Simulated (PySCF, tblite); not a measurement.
Isomers of C6H7N2 (doublet state), one GFN2-xTB conformer each. Single-point energies are computed at B3LYP/pcH-1 (PySCF, gas phase, no added dispersion term), electronic only. GFN2-xTB treats the open shell by occupation alone, and not every SCF solution was tested for stability.

```csv
SMILES,GFN2-xTB relative energy (kJ/mol)
[H]/[C]=N/C(=N\[H])C(C)=C=C,142.1
[CH2]C(=C)/N=C\CC#N,61.8
[H]/N=C1\C[C]2C=N[C@@H]1C2,13.4
[H]/N=C/[C](C#N)CC=C,62.3
[H]/N=[C]/CCC(=C)C#N,121.8
C=C(C)/N=C\[CH]C#N,0.0
[H]/N=C1\C[C@H]2C=N[C]1C2,25.8
```

Conformers: `[H]/[C:1]=[N:2]/[C:3](=[N:4]\[H])[C:5]([CH3:6])=[C:7]=[CH2:8]` (doublet state) with C1–N2–C3–N4 -77°, N2–C3–C5–C6 177°; `[CH2:1][C:2](=[CH2:3])/[N:4]=[CH:5]\[CH2:6][C:7]#[N:8]` (doublet state) with H–C1–C2–C3 4° and 179°, C1–C2–N4–C5 -62°, N4–C5–C6–C7 106°; `[H]/[N:8]=[CH:7]/[C:4]([CH2:3][CH:2]=[CH2:1])[C:5]#[N:6]` (doublet state) with C1–C2–C3–C4 107°, C2–C3–C4–C5 -88°, C3–C4–C7–N8 3°; `[H]/[N:8]=[C:7]/[CH2:6][CH2:5][C:2](=[CH2:1])[C:3]#[N:4]` (doublet state) with C1–C2–C5–C6 109°, C2–C5–C6–C7 -64°, C5–C6–C7–N8 159°; `[CH2:1]=[C:2]([CH3:3])/[N:4]=[CH:5]\[CH:6][C:7]#[N:8]` (doublet state) with C1–C2–N4–C5 -38°, N4–C5–C6–C7 -173°.

Task: What does B3LYP/pcH-1 give for the same structures?

Result: 
```csv
SMILES,B3LYP/pcH-1 E (Eh),B3LYP/pcH-1 (kJ/mol),GFN2-xTB (kJ/mol),point group
C=C(C)/N=C\[CH]C#N,-342.29056,0.0,0.0,C1
[H]/N=C/[C](C#N)CC=C,-342.28766,7.6,62.3,C1
[CH2]C(=C)/N=C\CC#N,-342.27291,46.4,61.8,C1
[H]/N=[C]/CCC(=C)C#N,-342.26783,59.7,121.8,C1
[H]/N=C1\C[C]2C=N[C@@H]1C2,-342.24128,129.4,13.4,C1
[H]/N=C1\C[C@H]2C=N[C]1C2,-342.23806,137.9,25.8,C1
[H]/[C]=N/C(=N\[H])C(C)=C=C,-342.22405,174.6,142.1,C1
```

Both levels put the same isomer lowest; measured from each level's own lowest isomer, the values differ by up to 116.0 kJ/mol ([H]/N=C1\C[C]2C=N[C@@H]1C2: 13.4 against 129.4). As drawn, the highest has an N–H bond, which the lowest lacks. Neighbours under 21 kJ/mol apart (C=C(C)/N=C\[CH]C#N and [H]/N=C/[C](C#N)CC=C; [CH2]C(=C)/N=C\CC#N and [H]/N=[C]/CCC(=C)C#N; [H]/N=C1\C[C]2C=N[C@@H]1C2 and [H]/N=C1\C[C@H]2C=N[C]1C2) can change places with a better method, another conformer or zero-point energy.

Task: What happens when harmonic zero-point energies from GFN2-xTB frequencies are added?

Result: 
| SMILES | ZPE (kJ/mol) | electronic (kJ/mol) | with ZPE (kJ/mol) |
| --- | --- | --- | --- |
| C=C(C)/N=C\[CH]C#N | 294.8 | 0.0 | 0.0 |
| [H]/N=C/[C](C#N)CC=C | 297.0 | 7.6 | 9.8 |
| [CH2]C(=C)/N=C\CC#N | 293.4 | 46.4 | 45.0 |
| [H]/N=[C]/CCC(=C)C#N | 297.6 | 59.7 | 62.5 |
| [H]/N=C1\C[C]2C=N[C@@H]1C2 | 311.3 | 129.4 | 146.0 |
| [H]/N=C1\C[C@H]2C=N[C]1C2 | 310.7 | 137.9 | 153.8 |
| [H]/[C]=N/C(=N\[H])C(C)=C=C | 290.5 | 174.6 | 170.3 |

The zero-point energies span 20.8 kJ/mol. The order is unchanged.

Wall time of the runs with 15 atoms in the input: PySCF (7 runs), 56 s to 2.5 min each. They ran on one thread of various Arm Neoverse and Intel Xeon processors. Each time covers all that its run computed. The hosts were shared with other jobs.
